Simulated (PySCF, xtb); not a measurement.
Al2(mu-OMe)2(F)4 (C2H6Al2F4O2), SMILES C[O][Al]([F])[F].C[O][Al]([F])[F] (of the two monomers; the molecule is their bridged dimer), neutral, multiplicity 1.

xtb with GFN2-xTB at its own geometry gives an orbital gap of 7.73 eV and a dipole moment of 0.02 D.

The structure is a stationary point at r2SCAN-D4/def2-SVP. The isomer is the one that the SMILES or the coordinates give; other isomers of the formula were not compared. Other conformers were not sampled.

Q: What does B3LYP/def2-SVP (PySCF) give? (The exact figures need the calculation; the answer reports its results.)

A: gap 8.96 eV (levels -9.51 and -0.55 eV), dipole 0.00 D.
